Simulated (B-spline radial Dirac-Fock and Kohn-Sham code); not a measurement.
## Elastic scattering of 876 eV positrons by neutral francium

These are calculated numbers from an atomic code on a B-spline grid; the model is relativistic (Dirac) partial waves in the static field of the Dirac-Fock atom, without polarisation or absorption potentials.

```
θ (°)  dσ/dΩ (a₀²/sr)
    0             427
  0.5             418
    1             394
    2             315
    4             161
    8            44.2
   12            15.1
   16            6.52
   24            2.19
   32            1.00
   45           0.404
   60           0.191
   75           0.110
   90          0.0710
  105          0.0506
  120          0.0390
  135          0.0321
  150          0.0281
  165          0.0259
  180          0.0253
```

The total elastic cross section is 14.0 a₀², the first transport cross section 1.10 a₀² and the second, weighted with (3/2) sin²θ, 2.05 a₀². The mean deflection is ⟨1 − cos θ⟩ = 0.0787, and 1.9 % of the collisions scatter beyond 90°.
